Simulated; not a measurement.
`[SiH3]C[CH2][GaH2]` + `[OH][AlH2]` → `[AlH2][O][GaH2]` + `CC[SiH3]` at 600 K and 1 bar (ligand exchange at a Ga–C bond).

Computed with an electronic-structure code on PBE0-D4/def2-TZVP structures; ΔE is electronic, products minus reactants. CBS: MP2 limit from def2 TZ/QZ plus the TZ coupled-cluster correction, frozen cores. This one scheme is used for every species. For Ga outer-core shells are correlated without core-valence functions, which leaves a few kJ/mol of doubt a bond. Scalar relativity is left out up to krypton. One conformer a species, not always the lowest.

| species | CCSD(T)/CBS energy (Eh) | H − E (kJ/mol) | S (J/(mol·K)) |
| --- | --- | --- | --- |
| `[SiH3]C[CH2][GaH2]` | -2294.51635 | 313.6 | 456.5 |
| `[OH][AlH2]` | -319.03157 | 103.2 | 300.4 |
| `[AlH2][O][GaH2]` | -2243.58748 | 131.4 | 400.6 |
| `CC[SiH3]` | -369.99568 | 287.7 | 377.1 |

H − E and S are ideal-gas, rigid-rotor, harmonic terms from PBE0-D4/def2-TZVP, for one conformer and one mirror image of each species. 1 Eh = 2625.50 kJ/mol, R = 8.31446 J/(mol·K).

Question: By hand: ΔE, ΔH, ΔS and ΔG.

Answer: ΔE = (-2243.58748) + (-369.99568) − (-2294.51635) − (-319.03157) = -0.03524 Eh = -92.5 kJ/mol. Δ(H − E) = 131.4 + 287.7 − 313.6 − 103.2 = 2.3, so ΔH = -90.2 kJ/mol. ΔS = 400.6 + 377.1 − 456.5 − 300.4 = 20.8 J/(mol·K). ΔG = -90.2 − 600 × (20.8)/1000 = -102.7 kJ/mol.

Question: By hand: the equilibrium constant, and the temperature at which ΔG would vanish if ΔH and ΔS stayed fixed.

Answer: log₁₀ K = −ΔG/(RT ln 10) = 8.9. ΔH and −TΔS have one sign here, so there is no such temperature.

ΔH outweighs TΔS. A doubt of 5 kJ/mol in ΔE shifts log₁₀ K by 0.4 here. Other conformers and mirror images would add mixing entropy, several J/(mol·K) or more a flexible species. These are equilibria of isolated gas molecules and say nothing of rates. Largest T1 diagnostic: 0.015 (customary marks: 0.02 for closed shells, 0.045 for open ones).

Wall times of runs on species here (5 to 13 atoms): PBE0-D4/def2-TZVP relaxation (4 runs), 2.9 to 65 s each; PBE0-D4/def2-TZVP vibrational analysis (4 runs), 22 s to 3.8 min each. They ran on 2 to 4 threads of Arm Neoverse V1 or Arm Neoverse V2 (where recorded). Some hosts were shared, and the program was a development build.
